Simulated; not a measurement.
Problem. Species: Rn+. Configuration: [Xe] 4f14 5d10 6s1.5 6p5.5 (fractional occupations, a model configuration). Method: Dirac Kohn-Sham, PBE, spin-unpolarised, spherical densities, finite nucleus; open shells are shared between the two j in proportion to 2j + 1; Fermi nuclear charge, rms radius 5.6915 fm; computed with a radial shooting solver on a logarithmic mesh with Libxc functionals. Some entries of the table are withheld. Estimate them.

orbital,occ.,eigenvalue (eV),<1/r> (bohr^-1),<r^2> (bohr^2)
1s1/2,2,-98365.48,109.2,0.0003154
2s1/2,2,-17904.35,27.24,0.004698
2p1/2,2,-17236.34,27.20,(1)
2p3/2,4,-14485.90,21.08,(2)
3s1/2,2,-4398.028,9.968,0.03039
3p1/2,2,-4092.725,9.882,0.02747
3p3/2,4,-3470.665,8.274,0.03371
3d3/2,4,-2971.503,8.175,0.02553
3d5/2,6,-2841.251,7.830,0.02721
4s1/2,2,-1055.990,4.253,0.1436
4p1/2,2,(3),4.145,0.1446
4p3/2,4,(4),3.590,0.1742
4d3/2,4,-545.3084,3.400,0.1777
4d5/2,6,-516.1742,3.279,0.1875
4f5/2,6,-229.9078,2.975,0.1937
4f7/2,8,-222.8666,2.929,0.1992
5s1/2,2,-210.7761,1.821,0.6630
5p1/2,2,-161.8089,1.705,0.7403
5p3/2,4,-129.1242,1.502,0.9011
5d3/2,4,-58.7527,1.251,1.274
5d5/2,6,-54.3154,1.206,1.359
6s1/2,1.5,-31.0511,0.7114,(5)
6p1/2,1.83333,-19.2312,0.6036,5.171
6p3/2,3.66667,-15.2064,0.5256,6.628

Solution. 
(1) 2p1/2 <r^2> (bohr^2): 0.003278
(2) 2p3/2 <r^2> (bohr^2): 0.004452
(3) 4p1/2 eigenvalue (eV): -920.9925
(4) 4p3/2 eigenvalue (eV): -764.6389
(5) 6s1/2 <r^2> (bohr^2): 3.777

Cost: the run behind this took 0.19 s of wall time on one thread (processor not recorded).
